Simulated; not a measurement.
Reactions of CH6F2GeSi (`F[SiH](F)[CH2][GeH3]`).

Program: an electronic-structure code. Geometries: PBE0-D4/def2-TZVP. ΔE: electronic, gas phase. CBS: MP2 limit from def2 TZ/QZ plus the TZ coupled-cluster correction, frozen cores. This one scheme is used for every species, atoms too. DFT in def2-TZVPP. Open shells (•) are unrestricted, without spin–orbit coupling. Spin–orbit coupling would lower the free atoms: a little for C, F, Si; clearly for Ge. Bonds to Ge are less sure, by a few kJ/mol each and by 10 to 20 or more in all where they break to atoms, as the def2 sets lack core-valence functions. Scalar relativity is left out up to krypton. Each species was taken in one conformer, which may not be the lowest.

| reaction | PBE-D4 (kcal/mol) | CCSD(T)/CBS(def2) (kcal/mol) |
| --- | --- | --- |
| `F[SiH](F)[CH2][GeH3]` + `NB(F)Cl` → `F[SiH](F)Cl` + `NB(F)[CH2][GeH3]` | -3.6 | -4.5 |
| `F[SiH](F)[CH2][GeH3]` + `BN` → `BN[SiH](F)F` + `[CH3][GeH3]` | -9.4 | -11.5 |
| `F[SiH](F)[CH2][GeH3]` + H₂O → `OC[SiH](F)F` + GeH₄ | 24.8 | 29.2 |
| `F[SiH](F)[CH2][GeH3]` → `[CH2]` (triplet) + `F[SiH](F)[GeH3]` | 112.7 | 114.9 |
| `F[SiH](F)[CH2][GeH3]` → `[CH3][Ge]([F])([F])[SiH3]` | 27.5 | 34.6 |
| `F[SiH](F)[CH2][GeH3]` → `[CH3][GeH]([F])[SiH2]F` | 20.7 | 26.0 |
| `F[SiH](F)[CH2][GeH3]` + `C=N` → `C=N[SiH](F)F` + `[CH3][GeH3]` | -8.5 | -8.9 |
| `F[SiH](F)[CH2][GeH3]` → C• + 2 F• + Ge• + 6 H• + Si• | 931.5 | 937.4 |
| `F[SiH](F)[CH2][GeH3]` + `BO` → `B[O][GeH3]` + `C[SiH](F)F` | -6.6 | -7.1 |
| `F[SiH](F)[CH2][GeH3]` + `[Cl][GeH2][Cl]` → `[Cl][GeH]([Cl])[GeH3]` + `C[SiH](F)F` | -13.5 | -10.8 |

Largest T1 diagnostic: 0.014, for `BO`.

Wall times of runs on species here (3 to 12 atoms): PBE-D4/def2-TZVPP single point (21 runs), 0.25 to 5.5 s each; PBE0-D4/def2-TZVP vibrational analysis (16 runs), 0.8 s to 2.3 min each. They ran on 2 to 4 threads of various AMD EPYC, Arm Neoverse and Intel Xeon processors (where recorded). Some hosts were shared, so the times are rough. The program was a development build.
